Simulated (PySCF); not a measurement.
PySCF input for B(F)(Me)2(OH2) (C₂H₈BFO), SMILES CB(C)F.O (of its parts, which are bonded in the computed structure), neutral, multiplicity 1, TDA-PBE/def2-SVPD. Geometry: B3LYP-D3(BJ)/def2-SVP. The structure was generated by enumeration; whether it is a known compound was not checked.

```python
import numpy as np
from pyscf import gto, scf, dft, tdscf

mol = gto.M(
    atom='''
    B     0.12954780    0.25040327    0.00000002
    F     1.44799737   -0.17022766   -0.00000001
    C    -0.39939296    0.82396802    1.38428886
    H    -0.06636299    0.23154704    2.25519553
    H     0.01060682    1.84001123    1.52485264
    H    -1.49699186    0.91156503    1.42160136
    C    -0.39939296    0.82396826   -1.38428872
    H    -0.06636298    0.23154742   -2.25519549
    H    -1.49699185    0.91156527   -1.42160121
    H     0.01060683    1.84001149   -1.52485233
    O    -0.65680838   -1.46907214   -0.00000013
    H    -0.26351832   -1.91062762   -0.76957826
    H    -0.26351832   -1.91062776    0.76957792
    ''',
    basis='def2-SVPD',
    charge=0,
    spin=0,
    symmetry=True,
    max_memory=1600,
    verbose=4,
)
mf = dft.RKS(mol, xc='pbe').density_fit(auxbasis='def2-universal-jkfit')
mf.grids.level = 3
mf.conv_tol = 1e-9
mf.max_cycle = 100
mf.kernel()
mf.grids = dft.Grids(mol).set(level=1).build(with_non0tab=True)  # coarser grid for the response kernel
td = tdscf.TDA(mf)
td.singlet = True
td.nstates = 10
td.conv_tol = 1e-4
td.positive_eig_threshold = 1e-6
td.kernel(x0=td.get_init_guess(mf, 15))
td.analyze()
tt = tdscf.TDA(mf)
tt.singlet = False
tt.nstates = 4
tt.conv_tol = 1e-4
tt.positive_eig_threshold = 1e-6
tt.kernel(x0=tt.get_init_guess(mf, 9))
tt.analyze(verbose=3)
```

It prints:

```
PySCF version 2.14.0

[INPUT] verbose = 4
[INPUT] num. atoms = 13
[INPUT] num. electrons = 42
[INPUT] charge = 0
[INPUT] spin (= nelec alpha-beta = 2S) = 0
[INPUT] symmetry True subgroup None
[INPUT] Mole.unit = angstrom
[INPUT] Symbol           X                Y                Z      unit          X                Y                Z       unit  Magmom
[INPUT]  1 B      0.129547800000   0.250403270000   0.000000020000 AA    0.244809862040   0.473193600996   0.000000037795 Bohr   0.0
[INPUT]  2 F      1.447997370000  -0.170227660000  -0.000000010000 AA    2.736318458391  -0.321683656226  -0.000000018897 Bohr   0.0
[INPUT]  3 C     -0.399392960000   0.823968020000   1.384288860000 AA   -0.754743310479   1.557073893200   2.615926822686 Bohr   0.0
[INPUT]  4 H     -0.066362990000   0.231547040000   2.255195530000 AA   -0.125407875907   0.437560490554   4.261701909043 Bohr   0.0
[INPUT]  5 H      0.010606820000   1.840011230000   1.524852640000 AA    0.020043984853   3.477117290824   2.881553869920 Bohr   0.0
[INPUT]  6 H     -1.496991860000   0.911565030000   1.421601360000 AA   -2.828904626103   1.722608251431   2.686437228709 Bohr   0.0
[INPUT]  7 C     -0.399392960000   0.823968260000  -1.384288720000 AA   -0.754743310479   1.557074346734  -2.615926558125 Bohr   0.0
[INPUT]  8 H     -0.066362980000   0.231547420000  -2.255195490000 AA   -0.125407857010   0.437561208650  -4.261701833454 Bohr   0.0
[INPUT]  9 H     -1.496991850000   0.911565270000  -1.421601210000 AA   -2.828904607206   1.722608704965  -2.686436945250 Bohr   0.0
[INPUT] 10 H      0.010606830000   1.840011490000  -1.524852330000 AA    0.020044003750   3.477117782153  -2.881553284105 Bohr   0.0
[INPUT] 11 O     -0.656808380000  -1.469072140000  -0.000000130000 AA   -1.241187954519  -2.776144001829  -0.000000245664 Bohr   0.0
[INPUT] 12 H     -0.263518320000  -1.910627620000  -0.769578260000 AA   -0.497977453605  -3.610562927830  -1.454292142819 Bohr   0.0
[INPUT] 13 H     -0.263518320000  -1.910627760000   0.769577920000 AA   -0.497977453605  -3.610563192391   1.454291500312 Bohr   0.0

nuclear repulsion = 184.211636189234
point group symmetry = Cs
symmetry origin: [ 4.49934798e-09  3.14954361e-09 -1.34980434e-09]
symmetry axis x: [ 1.00000000e+00  8.59295992e-10 -3.11405913e-09]
symmetry axis y: [-8.59295814e-10  1.00000000e+00  5.70936404e-08]
symmetry axis z: [ 3.11405918e-09 -5.70936408e-08  1.00000000e+00]
num. orbitals of irrep A' = 98
num. orbitals of irrep A" = 72
number of shells = 74
number of NR pGTOs = 236
number of NR cGTOs = 170
basis = def2-SVPD
ecp = {}


[settings echo left out]
init E= -280.479921712313
HOMO (A") = -0.367545783487681  LUMO (A') = -0.048937186598514  gap/eV = 8.66978
cycle= 1 E= -280.3237716045  delta_E= 0.156  |g|= 0.881  |ddm|= 4.74
HOMO (A") = -0.111062104442543  LUMO (A') = -0.014363298085851  gap/eV = 2.63131
cycle= 2 E= -279.964412005489  delta_E= 0.359  |g|= 1.58  |ddm|= 2.48
HOMO (A") = -0.239856956050135  LUMO (A') = -0.0486354568974074  gap/eV = 5.20340
cycle= 3 E= -280.491307964586  delta_E= -0.527  |g|= 0.148  |ddm|= 1.64
HOMO (A") = -0.246704741372212  LUMO (A') = -0.0423339025475449  gap/eV = 5.56121
cycle= 4 E= -280.495434302789  delta_E= -0.00413  |g|= 0.0564  |ddm|= 0.19
HOMO (A") = -0.240309116161304  LUMO (A') = -0.0414992852007936  gap/eV = 5.40989
cycle= 5 E= -280.49615808357  delta_E= -0.000724  |g|= 0.0108  |ddm|= 0.0574
HOMO (A") = -0.24160192779763  LUMO (A') = -0.042010919117303  gap/eV = 5.43115
cycle= 6 E= -280.496184643508  delta_E= -2.66e-05  |g|= 0.00341  |ddm|= 0.0191
HOMO (A") = -0.241456983727811  LUMO (A') = -0.0422181713542233  gap/eV = 5.42156
cycle= 7 E= -280.496186688265  delta_E= -2.04e-06  |g|= 0.00157  |ddm|= 0.00477
HOMO (A") = -0.241440858033766  LUMO (A') = -0.0422120664785131  gap/eV = 5.42129
cycle= 8 E= -280.496187083595  delta_E= -3.95e-07  |g|= 0.000367  |ddm|= 0.00166
HOMO (A") = -0.241479118828193  LUMO (A') = -0.0422187098570634  gap/eV = 5.42215
cycle= 9 E= -280.49618711454  delta_E= -3.09e-08  |g|= 3.88e-05  |ddm|= 0.000581
HOMO (A") = -0.241480454993388  LUMO (A') = -0.0422196331067317  gap/eV = 5.42216
cycle= 10 E= -280.49618711486  delta_E= -3.2e-10  |g|= 1.24e-05  |ddm|= 7.96e-05
HOMO (A") = -0.241480437158515  LUMO (A') = -0.042218437189923  gap/eV = 5.42220
Extra cycle  E= -280.496187114848  delta_E= 1.25e-11  |g|= 1.45e-05  |ddm|= 4.42e-05
converged SCF energy = -280.496187114848
tot grids = 45800
Overwritten attributes  positive_eig_threshold  of <class 'pyscf.tdscf.rks.TDA'>


******** <class 'pyscf.tdscf.rks.TDA'> for <class 'pyscf.df.df_jk.DFSymAdaptedRKS'> ********
nstates = 10 singlet
deg_eia_thresh = 1.000e-03
wfnsym = None
conv_tol = 0.0001
eigh lindep = 1e-12
eigh level_shift = 0
eigh max_cycle = 100


Excitation energies (eV)
[5.44794397 6.84951424 7.12481526 7.15104058 7.35594801 7.68655013
 7.72750992 7.87462151 7.95255519 8.18952514]

** Singlet excitation energies and oscillator strengths **
Excited State   1:   A"      5.44794 eV    227.58 nm  f=0.0130
      21 -> 22       -0.70690
Excited State   2:   A'      6.84951 eV    181.01 nm  f=0.0738
      20 -> 22       -0.69547
      21 -> 23        0.11008
Excited State   3:   A'      7.12482 eV    174.02 nm  f=0.0174
      20 -> 22        0.10529
      21 -> 23        0.69562
Excited State   4:   A"      7.15104 eV    173.38 nm  f=0.0387
      21 -> 24        0.70417
Excited State   5:   A"      7.35595 eV    168.55 nm  f=0.0009
      19 -> 22       -0.70604
Excited State   6:   A'      7.68655 eV    161.30 nm  f=0.0195
      18 -> 22       -0.70261
Excited State   7:   A"      7.72751 eV    160.45 nm  f=0.0016
      17 -> 22       -0.70479
Excited State   8:   A"      7.87462 eV    157.45 nm  f=0.0020
      21 -> 25       -0.68908
      21 -> 27       -0.13690
Excited State   9:   A'      7.95256 eV    155.90 nm  f=0.0417
      16 -> 22       -0.70270
Excited State  10:   A"      8.18953 eV    151.39 nm  f=0.0008
      21 -> 25        0.13252
      21 -> 27       -0.69276

** Transition electric dipole moments (AU) **
state          X           Y           Z        Dip. S.      Osc.
  1         0.0000     -0.0000     -0.3119      0.0973      0.0130
  2         0.0371      0.6623      0.0000      0.4401      0.0738
  3         0.0136     -0.3151      0.0000      0.0995      0.0174
  4         0.0000     -0.0000      0.4700      0.2209      0.0387
  5        -0.0000     -0.0000     -0.0692      0.0048      0.0009
  6         0.1706     -0.2731     -0.0000      0.1037      0.0195
  7        -0.0000     -0.0000     -0.0929      0.0086      0.0016
  8         0.0000     -0.0000     -0.1017      0.0103      0.0020
  9        -0.3012     -0.3512     -0.0000      0.2141      0.0417
 10         0.0000      0.0000      0.0650      0.0042      0.0008

** Transition velocity dipole moments (imaginary part, AU) **
state          X           Y           Z        Dip. S.      Osc.
  1        -0.0000     -0.0000     -0.0611      0.0037      0.0124
  2         0.0052      0.1360     -0.0000      0.0185      0.0491
  3         0.0047     -0.0508     -0.0000      0.0026      0.0066
  4        -0.0000      0.0000      0.1223      0.0150      0.0380
  5         0.0000     -0.0000     -0.0270      0.0007      0.0018
  6         0.0363     -0.0398     -0.0000      0.0029      0.0068
  7         0.0000      0.0000     -0.0109      0.0001      0.0003
  8        -0.0000     -0.0000     -0.0015      0.0000      0.0000
  9        -0.0909     -0.0886      0.0000      0.0161      0.0368
 10        -0.0000      0.0000      0.0031      0.0000      0.0000

** Transition magnetic dipole moments (imaginary part, AU) **
state          X           Y           Z
  1        -0.1937     -0.0785     -0.0000
  2         0.0000      0.0000     -0.2347
  3         0.0000     -0.0000      0.0840
  4        -0.3064      0.2618      0.0000
  5         0.3630      0.3694      0.0000
  6        -0.0000     -0.0000     -0.5798
  7        -0.6669      0.1470      0.0000
  8         0.5163     -0.4305     -0.0000
  9        -0.0000     -0.0000      0.0267
 10        -0.3972      0.0326      0.0000


******** <class 'pyscf.tdscf.rks.TDA'> for <class 'pyscf.df.df_jk.DFSymAdaptedRKS'> ********
nstates = 4 triplet
deg_eia_thresh = 1.000e-03
wfnsym = None
conv_tol = 0.0001
eigh lindep = 1e-12
eigh level_shift = 0
eigh max_cycle = 100


Excitation energies (eV)
[5.38875887 6.62499145 6.98964524 7.01753475]

** Triplet excitation energies and oscillator strengths **
Excited State   1:   A"      5.38876 eV    230.08 nm  f=0.0000
Excited State   2:   A'      6.62499 eV    187.15 nm  f=0.0000
Excited State   3:   A"      6.98965 eV    177.38 nm  f=0.0000
Excited State   4:   A'      7.01753 eV    176.68 nm  f=0.0000
```

The calculation finished and met its thresholds.
